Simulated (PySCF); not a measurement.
The aim was a calculation of H$_{4}$Ge, triplet, at the geometry of the source list (a higher spin typed on purpose: for a closed-shell molecule this is an excited state) with CASSCF(2,3)/6-31G in PySCF.

Input for PySCF:
```python
from pyscf import gto, scf, mcscf
import numpy

mol = gto.Mole()
mol.atom = '''
    Ge   -0.000100    0.000500    0.003800
    H    -0.617300   -0.844500   -1.047400
    H     0.543700   -0.864300    1.078700
    H    -1.023700    0.914700    0.565000
    H     1.097400    0.793700   -0.600100
'''
mol.basis = '6-31g'
mol.charge = 0
mol.spin = 2
mol.verbose = 4
mol.build()

mf = scf.ROHF(mol)
mf.kernel()
mc = mcscf.CASSCF(mf, 36, 2)
mc.fix_spin_(ss=2.0)
mc.kernel()
occ = numpy.linalg.eigvalsh(mc.fcisolver.make_rdm1(mc.ci, mc.ncas, mc.nelecas))[::-1]
ss = mc.fcisolver.spin_square(mc.ci, mc.ncas, mc.nelecas)[0]
print('natural occupations', occ.round(4), ' <S^2>', round(ss, 4))
```

Output, abridged:

```
  HOMO = 0.0211560639314858  LUMO = 0.132811791106661  gap/eV = 3.03831
cycle= 6 E= -2076.93639800052  delta_E= 0.013  |g|= 0.0756  |ddm|= 1.69
  HOMO = 0.0168186772149421  LUMO = 0.132535863018262  gap/eV = 3.14883
cycle= 7 E= -2076.93689443754  delta_E= -0.000496  |g|= 0.0829  |ddm|= 0.215
  HOMO = 0.0166418169474993  LUMO = 0.132514005401453  gap/eV = 3.15304
cycle= 8 E= -2076.9368778063  delta_E= 1.66e-05  |g|= 0.0831  |ddm|= 0.000718
  HOMO = 0.0477040498103154  LUMO = 0.136561466436924  gap/eV = 2.41793
cycle= 9 E= -2076.93984672078  delta_E= -0.00297  |g|= 0.0266  |ddm|= 0.349
  HOMO = 0.0537805468908021  LUMO = 0.13739714860921  gap/eV = 2.27532
cycle= 10 E= -2076.93970834852  delta_E= 0.000138  |g|= 0.00561  |ddm|= 0.302
  HOMO = 0.0566814091433656  LUMO = 0.137857566790387  gap/eV = 2.20892
cycle= 11 E= -2076.93971561203  delta_E= -7.26e-06  |g|= 0.00391  |ddm|= 0.149
  HOMO = 0.0555532588853587  LUMO = 0.13776484926498  gap/eV = 2.23709
cycle= 12 E= -2076.93973238023  delta_E= -1.68e-05  |g|= 0.00121  |ddm|= 0.0401
  HOMO = 0.0547757168456311  LUMO = 0.137636669612143  gap/eV = 2.25476
cycle= 13 E= -2076.93973873751  delta_E= -6.36e-06  |g|= 0.000748  |ddm|= 0.0378
  HOMO = 0.0550629538162779  LUMO = 0.137661751280104  gap/eV = 2.24763
cycle= 14 E= -2076.93974205933  delta_E= -3.32e-06  |g|= 0.000337  |ddm|= 0.0307
  HOMO = 0.0550423913033522  LUMO = 0.137653386020048  gap/eV = 2.24796
cycle= 15 E= -2076.93974347219  delta_E= -1.41e-06  |g|= 0.000279  |ddm|= 0.0195
  HOMO = 0.0550479739878789  LUMO = 0.137647449532122  gap/eV = 2.24765
cycle= 16 E= -2076.93974456951  delta_E= -1.1e-06  |g|= 0.000214  |ddm|= 0.0196
  HOMO = 0.0550183720506312  LUMO = 0.137643199856502  gap/eV = 2.24834
cycle= 17 E= -2076.93974553962  delta_E= -9.7e-07  |g|= 0.00011  |ddm|= 0.0282
  HOMO = 0.0550319746772412  LUMO = 0.137646798359061  gap/eV = 2.24806
cycle= 18 E= -2076.93974572968  delta_E= -1.9e-07  |g|= 0.000114  |ddm|= 0.00787
  HOMO = 0.0550318470877391  LUMO = 0.137646557008061  gap/eV = 2.24806
cycle= 19 E= -2076.93974572258  delta_E= 7.1e-09  |g|= 0.000103  |ddm|= 0.000689
  HOMO = 0.0550351298680742  LUMO = 0.13764875592215  gap/eV = 2.24803
cycle= 20 E= -2076.93974576825  delta_E= -4.57e-08  |g|= 3.38e-05  |ddm|= 0.00823
  HOMO = 0.0550367333983086  LUMO = 0.137649699714608  gap/eV = 2.24801
cycle= 21 E= -2076.93974579399  delta_E= -2.57e-08  |g|= 2.16e-05  |ddm|= 0.00459
  HOMO = 0.055035357233983  LUMO = 0.137648749397977  gap/eV = 2.24802
cycle= 22 E= -2076.93974580231  delta_E= -8.32e-09  |g|= 1.24e-05  |ddm|= 0.00244
  HOMO = 0.0550339589701494  LUMO = 0.137648271492481  gap/eV = 2.24805
cycle= 23 E= -2076.93974580331  delta_E= -9.95e-10  |g|= 1.52e-06  |ddm|= 0.00126
  HOMO = 0.055034259020819  LUMO = 0.137648408478867  gap/eV = 2.24805
Extra cycle  E= -2076.93974580332  delta_E= -1.64e-11  |g|= 1.24e-06  |ddm|= 3.26e-05
converged SCF energy = -2076.93974580332
Traceback (most recent call last):
  File "input.py", line 22, in <module>
    mc.kernel()
  File "site-packages/pyscf/mcscf/mc1step.py", line 870, in kernel
  File "site-packages/pyscf/mcscf/casci.py", line 878, in check_sanity
AssertionError
```

Problem. Diagnose this run.

Solution. The active space reaches past the basis. The run stops with an error: `AssertionError`. Mend: 3 orbitals.
```diff
 mf.kernel()
-mc = mcscf.CASSCF(mf, 36, 2)
+mc = mcscf.CASSCF(mf, 3, 2)
 mc.fix_spin_(ss=2.0)
```
The mended run converges to -2076.93975 Eh, the same as its ROHF start. This is not the lowest triplet solution: the SCF had passed through -2076.95110 Eh at cycle 4 before settling higher.
